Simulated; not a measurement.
An input meant for SbI₃ (charge 0, singlet; atoms displaced at random, 0.03 Å in each coordinate).

```yaml
crystal:
  periodic: [false, false, false]
  atoms:
    - {symbol: Sb, position_ang: [-0.010086, 0.050576, 0.950563]}
    - {symbol: I, position_ang: [2.399582, -0.060578, -0.302281]}
    - {symbol: I, position_ang: [-1.166389, 2.143370, -0.359438]}
    - {symbol: I, position_ang: [-1.232247, -2.113253, -0.362604]}
basis:
  gaussian: {orbitals: def2-SVPD}
magnetization: {spin_polarized: true, initial_magnetization: 6}
hamiltonian: {xc: {name: wB97X}}
```

```sh
$ dft run in.yaml --threads 4 --pin off --events-out ev --progress --plain --max-ram 3916MiB
```

Output, abridged:

```
Functional definition: wB97X
1741 factors; integrals over basis functions are off by at most 1.6e-4 eV
500 factors; integrals over basis functions are off by at most 1.9e-5 eV
mean field evaluation 1: about -30835.9265 eV, gradient 7.9e0 eV
mean field evaluation 2: about -30836.4777 eV, gradient 7.5e0 eV
mean field evaluation 4: about -30837.0076 eV, gradient 1.7e0 eV
mean field evaluation 8: about -30837.3025 eV, gradient 4.7e-1 eV
mean field evaluation 16: about -30837.3699 eV, gradient 1.7e-1 eV
mean field evaluation 32: about -30837.3815 eV, gradient 8.7e-1 eV
mean field -30837.39577962 eV, -1133.2533925635 hartree, gradient 6.1e-6 eV, S^2 12.017249; 6 other end points of the search recorded, 0 dependent functions left out
reference -30837.39574767 eV, -1133.2533913895 hartree; 52, 46 occupied and 85, 91 virtual orbitals, 1741 factors
Total energy: -30837.39574767 eV, -1133.2533913895 hartree
```

In this input the spin is set far too high (6 unpaired electrons typed, 0 in the singlet as meant). The run converged. The result belongs to that input, not to the species as meant.

In the def2 sets I, Sb take a core potential; there is no spin–orbit coupling.

Timing: the run behind this (4 atoms in its input) took 44 s on 4 threads of Intel Xeon at 2.6 GHz. The host was shared, and the program was a development build.
